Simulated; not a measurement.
Calculated with an electronic-structure code (gas phase, PBE0-D4/def2-TZVP geometries, no zero-point term in ΔE). CBS: MP2 limit from def2 TZ/QZ plus the TZ coupled-cluster correction, frozen cores. Functionals use def2-TZVPP. One conformer a species, not always the lowest.

Reaction (formal exchange of groups at the Si–N bond): `[SiH3]N[SiH](Cl)Cl` + `OCO[SiH3]` → `OC([SiH3])O[SiH3]` + `N[SiH](Cl)Cl`

```tsv
species	PBE energy (Eh)
`[SiH3]N[SiH](Cl)Cl`	-1556.62146
`OCO[SiH3]`	-481.39541
`OC([SiH3])O[SiH3]`	-771.93475
`N[SiH](Cl)Cl`	-1266.05818
```

Task: Work out ΔE.

Result: ΔE = (-771.93475) + (-1266.05818) − (-1556.62146) − (-481.39541) = 0.02394 Eh = +0.65 eV. CCSD(T)/CBS gives +0.78 eV.

Largest T1 diagnostic among the species: 0.013.

From PBE to PBE0 (25 % exact exchange), in def2-TZVPP and without D4, ΔE moves by +0.08 eV. In def2-TZVPP, CCSD(T) changes the Hartree–Fock value by −0.17 eV (the triples alone add −0.03 eV) and MP2 changes it by −0.14 eV.

Wall-clock times of runs on species here: CCSD(T)/def2-TZVPP single point (4 runs), 4.2 s to 5.6 min each. They ran on 2 to 4 threads of AMD EPYC 7R13 or Arm Neoverse V1, plus one NVIDIA H100 GPU for one of the runs. Shared hosts and GPUs; development build.
